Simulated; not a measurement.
Reactions of C3H5BO4, SMILES `O[B-]1(O)OC=CC=[O+]1`.

Program: an electronic-structure code. Geometries: PBE0-D4/def2-TZVP. ΔE: electronic, gas phase. CCSD(T)/CBS adds triple-zeta CCSD(T) − MP2 to the extrapolated MP2 energy (def2 sets, frozen cores). This one scheme is used for every species, atoms too. Double bonds are as drawn, so ΔE can hold a change between cis and trans. Functionals use def2-TZVPP. No spin–orbit coupling; open shells (•) take unrestricted orbitals. Spin–orbit coupling would lower the free atoms: a little for B, C, O. Elements past krypton have def2 core potentials. Bonds to Ga, Te, Ti are less sure, by a few kJ/mol each and by 10 to 20 or more in all where they break to atoms, as the def2 sets lack core-valence functions. Scalar relativity is left out up to krypton. One conformer a species, not always the lowest.

```csv
reaction,B2PLYP (kJ/mol),CCSD(T)/CBS(def2) (kJ/mol)
`O[B-]1(O)OC=CC=[O+]1` + `C[SiH2]O` → `C[SiH2]OB(O)O` + `O=C/C=C\O`,-49,-45
`O[B-]1(O)OC=CC=[O+]1` + H₂ → `C=COB(O)O` + `C=O`,-2,-2
`O[B-]1(O)OC=CC=[O+]1` + H₂S → `OB(O)S` + `O=C/C=C\O`,29,34
`O[B-]1(O)OC=CC=[O+]1` + `[SH][Ga]([Cl])[Cl]` → `OB(O)S` + `[Cl][Ga-]1([Cl])[O]C=CC=[O+]1`,-41,-39
`O[B-]1(O)OC=CC=[O+]1` → B• + 3 C• + 5 H• + 4 O•,5946,5984
`O[B-]1(O)OC=CC=[O+]1` + `CC(C)[TeH]` → `CC(C)[Te]B(O)O` + `O=C/C=C\O`,45,43
`O[B-]1(O)OC=CC=[O+]1` + `CNC=N` → `CN(C=N)C=O` + `C=COB(O)O`,-32,-33
`O[B-]1(O)OC=CC=[O+]1` + H₂O → `OB(O)O` + `O=C/C=C\O`,-46,-35
`O[B-]1(O)OC=CC=[O+]1` + `[OH][Ti]([OH])([F])[F]` → `[OH][Ti-]1([F])([F])[O]C=CC=[O+]1` + `OB(O)O`,-80,-86
`O[B-]1(O)OC=CC=[O+]1` + H₂Te → `OB(O)[TeH]` + `O=C/C=C\O`,53,52
```

Largest T1 diagnostic: 0.023, for `[OH][Ti-]1([F])([F])[O]C=CC=[O+]1`.

Wall-clock times of runs on species here (2 to 16 atoms): PBE0-D4/def2-TZVPP single point (21 runs), 0.05 to 8 s each on 2 to 4 threads, plus one NVIDIA H100 GPU for 5 of the runs; PBE0-D4/def2-TZVP vibrational analysis (17 runs), 0.15 s to 3 min each on 2 to 4 threads, plus one NVIDIA H100 GPU for 4 of the runs. They ran on various AMD EPYC and Arm Neoverse processors (where recorded). Some hosts and some GPUs were shared with other jobs. The program was a development build.
